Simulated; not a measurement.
N+, configuration 1s1.5 2s2 2p2 3s0.5 (fractional occupations, a model configuration).

All-electron calculation, scalar-relativistic Kohn-Sham, LDA (Slater exchange, Perdew-Wang correlation), spin-polarised, spherical densities, point nucleus; open shells are filled with parallel spins first. Program: a radial shooting solver on a logarithmic mesh with Libxc functionals.

Energy parts (hartree):
| part | energy |
|---|---|
| total | -46.18795 |
| kinetic | 46.01364 |
| electron-nucleus | -105.92109 |
| Hartree | 18.76841 |
| exchange-correlation | -5.04891 |

Orbitals (lengths in bohr, moments of r in powers of bohr; <r^-3> diverges for s and p1/2; r(max) is where P^2 peaks):
[
 {"orbital": "1s up", "occ.": "1", "eigenvalue (hartree)": "-16.11038", "<r^-3>": "-", "r(max)": "0.1466", "<1/r>": "6.741"},
 {"orbital": "1s down", "occ.": "0.5", "eigenvalue (hartree)": "-15.59943", "<r^-3>": "-", "r(max)": "0.1474", "<1/r>": "6.702"},
 {"orbital": "2s up", "occ.": "1", "eigenvalue (hartree)": "-1.48997", "<r^-3>": "-", "r(max)": "0.9275", "<1/r>": "1.265"},
 {"orbital": "2s down", "occ.": "1", "eigenvalue (hartree)": "-1.32175", "<r^-3>": "-", "r(max)": "0.9552", "<1/r>": "1.211"},
 {"orbital": "2p up", "occ.": "2", "eigenvalue (hartree)": "-1.08070", "<r^-3>": "5.483", "r(max)": "0.8050", "<1/r>": "1.194"},
 {"orbital": "2p down", "occ.": "0", "eigenvalue (hartree)": "-0.90372", "<r^-3>": "4.760", "r(max)": "0.8484", "<1/r>": "1.125"},
 {"orbital": "3s up", "occ.": "0.5", "eigenvalue (hartree)": "-0.28941", "<r^-3>": "-", "r(max)": "3.398", "<1/r>": "0.3517"},
 {"orbital": "3s down", "occ.": "0", "eigenvalue (hartree)": "-0.25076", "<r^-3>": "-", "r(max)": "3.588", "<1/r>": "0.3304"}
]

The highest occupied level is 3s up at -7.875 eV. The configuration is held as typed, so some empty levels lie below it. Summed over all electrons, <r^2> = 15.02 bohr^2, which gives a Langevin (diamagnetic) susceptibility term of -11.9 x 10^-6 cm^3/mol. The density falls to 0.001 e/bohr^3 at r = 3.65 bohr. Spin moment in Bohr magnetons: 3.

The calculation behind this took 0.1 s on one thread (processor not recorded).
